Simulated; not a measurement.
Species: neutral holmium. Configuration: [Xe] 4f11 6s2.

Calculated with a radial shooting solver on a logarithmic mesh with Libxc functionals: Dirac Kohn-Sham, PBE, spin-unpolarised, spherical densities, finite nucleus; open shells are shared between the two j in proportion to 2j + 1; Fermi nuclear charge, rms radius 5.2022 fm.

Energy parts (eV):
part                      energy
total                 -343605.36
kinetic                377991.71
electron-nucleus      -848648.35
Hartree                134446.73
exchange-correlation    -7395.45

Orbitals (lengths in bohr, moments of r in powers of bohr; <r^-3> diverges for s and p1/2; r(max) is where P^2 peaks; r(90%) holds 90 % of the orbital's charge):
| orbital | occ. | eigenvalue (eV) | r(max) | r(90%) | <r> | <r^-3> | small-component weight |
|---|---|---|---|---|---|---|---|
| 1s1/2 | 2 | -55423.61 | 0.01311 | 0.0376 | 0.02074 | - | 6.27e-02 |
| 2s1/2 | 2 | -9265.647 | 0.07479 | 0.136 | 0.08754 | - | 1.40e-02 |
| 2p1/2 | 2 | -8819.695 | 0.05625 | 0.120 | 0.07290 | - | 1.40e-02 |
| 2p3/2 | 4 | -7962.782 | 0.06237 | 0.130 | 0.08007 | 11590 | 1.29e-02 |
| 3s1/2 | 2 | -2069.389 | 0.2115 | 0.337 | 0.2294 | - | 4.48e-03 |
| 3p1/2 | 2 | -1874.076 | 0.1990 | 0.329 | 0.2191 | - | 4.43e-03 |
| 3p3/2 | 4 | -1695.090 | 0.2118 | 0.348 | 0.2326 | 2509 | 4.11e-03 |
| 3d3/2 | 4 | -1359.941 | 0.1675 | 0.320 | 0.2054 | 425.8 | 3.99e-03 |
| 3d5/2 | 6 | -1320.834 | 0.1711 | 0.326 | 0.2096 | 373.8 | 3.90e-03 |
| 4s1/2 | 2 | -408.7348 | 0.4842 | 0.746 | 0.5188 | - | 1.44e-03 |
| 4p1/2 | 2 | -331.1474 | 0.4869 | 0.770 | 0.5285 | - | 1.36e-03 |
| 4p3/2 | 4 | -291.0098 | 0.5142 | 0.814 | 0.5595 | 563.2 | 1.24e-03 |
| 4d3/2 | 4 | -163.2302 | 0.5181 | 0.888 | 0.5901 | 81.60 | 1.06e-03 |
| 4d5/2 | 6 | -155.9474 | 0.5269 | 0.904 | 0.6011 | 70.44 | 1.03e-03 |
| 4f5/2 | 4.71429 | -3.6923 | 0.5209 | 1.48 | 0.8440 | 10.02 | 6.04e-04 |
| 4f7/2 | 6.28571 | -2.7159 | 0.5263 | 1.53 | 0.8677 | 9.542 | 5.87e-04 |
| 5s1/2 | 2 | -50.2735 | 1.136 | 1.85 | 1.278 | - | 2.90e-04 |
| 5p1/2 | 2 | -29.4256 | 1.242 | 2.13 | 1.446 | - | 2.26e-04 |
| 5p3/2 | 4 | -24.4235 | 1.327 | 2.30 | 1.557 | 68.53 | 1.95e-04 |
| 6s1/2 | 2 | -3.7900 | 3.423 | 6.05 | 4.067 | - | 2.67e-05 |

The highest occupied level is 4f7/2 at -2.716 eV. The electron density at the nucleus is 8.054e+05 e/bohr^3. Summed over all electrons, <r^2> = 76.57 bohr^2, which gives a Langevin (diamagnetic) susceptibility term of -60.6 x 10^-6 cm^3/mol. The density falls to 0.001 e/bohr^3 at r = 5.13 bohr.

Timing: the calculation behind this took 0.16 s of wall time on one thread (processor not recorded).
